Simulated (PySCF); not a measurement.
NQR parameters of `[O+]#[C-]->[Mo]1(<-[C-]#[O+])(<-[C-]#[O+])(<-[C-]#[O+])(<-[C-]#[O+])<-[CH]#[CH]->1`, C7H2MoO5

Geometry:
| atom | x (Å) | y (Å) | z (Å) |
| --- | --- | --- | --- |
| Mo1 | -0.001 | -0.006 | -0.278 |
| C2 | 0.027 | 0.618 | 1.980 |
| C3 | -0.048 | -0.625 | 1.981 |
| H4 | 0.086 | 1.615 | 2.392 |
| H5 | -0.115 | -1.621 | 2.396 |
| C6 | -0.007 | -0.006 | -2.280 |
| O7 | -0.012 | -0.007 | -3.427 |
| C8 | 2.047 | -0.117 | -0.230 |
| O9 | 3.187 | -0.175 | -0.214 |
| C10 | -2.049 | 0.107 | -0.234 |
| O11 | -3.189 | 0.168 | -0.225 |
| C12 | 0.118 | 2.034 | -0.409 |
| O13 | 0.183 | 3.170 | -0.504 |
| C14 | -0.104 | -2.047 | -0.407 |
| O15 | -0.155 | -3.185 | -0.497 |

Calculated values (PySCF 2.14.0): field gradients with picture change, PBE0/pcSseg-1 (x2c-TZVPall-2c with s functions decontracted on Mo), two-component X2C with spin–orbit coupling (screened-nuclear two-electron part), isolated molecule, finite nuclei, structure from PBE0-D3(BJ)/def2-SVP.

Quadrupole moments (barn): 95Mo -0.022, 17O -0.02558. Density functionals give field gradients at transition metals only roughly, most of all for d10 centres.

Q: Give Vzz, the asymmetry η and eQq/h.

A: 
| nucleus | atoms | Vzz (au) | η | eQq/h (MHz) |
| --- | --- | --- | --- | --- |
| 95Mo | Mo1 | 0.495 | 1.00 | -2.56 |
| 17O | O7 | 0.327 | 0.15 | -1.96 |
| 17O | O9/O11/O13/O15 | -0.285 | 0.08 | 1.72 |

Q: What do the heavy atoms' gradients become without picture change?

A: 
```tsv
atoms	with picture change	without
Mo1	0.495	0.522
```

Vzz in au. Without picture change the untransformed operator acts on decoupled orbitals, whose amplitude near the nucleus is too large.

The PySCF run behind this (15 atoms in its input) took 9.3 min of wall time on one thread of Intel Xeon Platinum 8488C, with a peak memory of 2.2 GiB. The host was shared with other jobs, which can slow a run.
